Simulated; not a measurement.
Input:

```yaml
crystal:
  periodic: [false, false, false]
  atoms:
    - { symbol: B, position_ang: [-0.591933, -0.129354, -0.709886] }
    - { symbol: H, position_ang: [0.696219, 0.497825, -1.219436] }
    - { symbol: F, position_ang: [-0.626266, -1.220416, -1.513773] }
    - { symbol: F, position_ang: [-1.491752, 0.860837, -0.916002] }
    - { symbol: H, position_ang: [0.758339, 0.254708, 1.010336] }
    - { symbol: "N", position_ang: [-0.317638, -0.417204, 0.78468] }
    - { symbol: H, position_ang: [1.165517, 0.735462, -0.524613] }
    - { symbol: F, position_ang: [1.679257, 0.921101, 0.755323] }
    - { symbol: H, position_ang: [-0.179563, -1.418487, 0.962674] }
    - { symbol: H, position_ang: [-1.092079, -0.084574, 1.370596] }
basis:
  gaussian: { orbitals: "6-31G*" }
hamiltonian:
  xc: pbe
phonons: {}
```

Command:

```bash
$ dft run input.yaml --threads 2 --pin off --max-ram 3072MiB --backend cpu --events-out ev --progress --plain --runs-dir out
```

Hardware: 2 threads of Intel(R) Xeon(R) 6975P-C (Granite Rapids), on a shared host.

Q: Roughly how long does this run take, and how much memory?

A: 28 s, with a peak of 0.13 GiB, for 0 ionic steps.
